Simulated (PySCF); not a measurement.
B(H)3(CO) (CH3BO), SMILES B.[O+]#[C-] (of its parts, which are bonded in the computed structure), neutral, multiplicity 1. The structure is a stationary point at PBE-D3(BJ)/def2-TZVP. The isomer is the one that the SMILES or the coordinates give; other isomers of the formula were not compared.

The numbers are results of PBE-D3(BJ)/def2-TZVP (PySCF), not measurements.

Harmonic wavenumbers (cm⁻¹): 289, 289, 776, 776, 796, 1041, 1052, 1052, 2134, 2408, 2483, 2483. Rotational constants (GHz): 121.4, 8.831, 8.831; symmetry number 3.

Work out the zero-point energy and the ideal-gas rigid-rotor harmonic-oscillator thermochemistry at 298.15 K and 1 atm.

ZPE = ½ Σ hcν = ½ × 15580 cm⁻¹ = 22.27 kcal/mol. H − E(el) = 25.40 kcal/mol. Entropy in cal/(mol K): translation 37.12, rotation 18.87, vibration 3.86, total 59.85. G − E(el) = 7.56 kcal/mol. Cp = 14.37 cal/(mol K).
